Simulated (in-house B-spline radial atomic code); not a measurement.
Values are calculated unless marked as measured or tabulated.
## How constants from the nuclear region change with Z: one electron outside [He] 2s2 2p6

All numbers come from a B-spline radial code for spherical atoms: the lowest s state of one electron outside a closed core, no-pair Dirac-Coulomb Hamiltonian, Fermi nucleus, sums over the whole spectrum; no double core polarisation, structure radiation, Breit or QED. The EDM enhancement is the atom's dipole moment over that of its electron, from the effective operator 2ic γ0γ5 p² (published values, as recalled: Rb 26, Cs 124, Fr about 900). A positive field shift raises the level for a larger nucleus, and a dash marks a value not given. The last two columns are at the level of RPA with Brueckner orbitals; nuclear radii are tabulated or, for the heaviest elements, from a formula. The s state needn't be the ground state of the ion.

| species | state | EDM enhancement, DHF | with RPA and Brueckner orbitals | size of the parity-violating E1 to the next s (1e-11 e bohr per Q_W) | field shift (GHz per fm² of <r²>) |
| --- | --- | --- | --- | --- | --- |
| Cl⁶⁺ | 3s1/2 | 1.15 | 1.29 | 0.000158 | 1.57 |
| Ti¹¹⁺ | 3s1/2 | 2.64 | 2.83 | 0.000262 | 6.88 |
| Cr¹³⁺ | 3s1/2 | 3.49 | 3.71 | 0.000317 | 11 |
| Fe¹⁵⁺ | 3s1/2 | 4.51 | 4.77 | 0.00038 | 16.9 |
| Ga²⁰⁺ | 3s1/2 | 7.96 | 8.31 | 0.000582 | 43.1 |
| Zr²⁹⁺ | 3s1/2 | 18.3 | 18.9 | 0.00117 | 170 |
| Mo³¹⁺ | 3s1/2 | 21.5 | 22.1 | 0.00134 | 223 |
| La⁴⁶⁺ | 3s1/2 | ? | ? | ? | ? |
| Ce⁴⁷⁺ | 3s1/2 | ? | ? | ? | ? |
| Ta⁶²⁺ | 3s1/2 | 153 | 156 | 0.0108 | 7210 |
| Pu⁸³⁺ | 3s1/2 | 469 | 475 | 0.0456 | - |

Question: What are the values for La⁴⁶⁺?

Answer: EDM enhancement, DHF: 61; with RPA and Brueckner orbitals: 62.2; size of the parity-violating E1 to the next s (1e-11 e bohr per Q_W): 0.00376; field shift (GHz per fm² of <r²>): 1340.

Question: What are the values for Ce⁴⁷⁺?

Answer: EDM enhancement, DHF: 64.9; with RPA and Brueckner orbitals: 66.2; size of the parity-violating E1 to the next s (1e-11 e bohr per Q_W): 0.00402; field shift (GHz per fm² of <r²>): 1500.

Question: What power of Z do the end points imply?

Answer: EDM enhancement Z^3.5, parity-violating amplitude per unit weak charge Z^3.3, between Z = 17 and 94. Relativistic enhancement of the density near the nucleus steepens these powers at high Z; along an isoelectronic series the charge raises the density at the nucleus but also widens the gaps and shrinks the dipoles, which holds the parity-violating amplitude back.

Timing: 10 timed runs behind this took 4.6 to 12 s of wall time each (median 5.9 s), on one thread of various Arm Neoverse and Intel Xeon processors. The hosts were shared with other jobs.
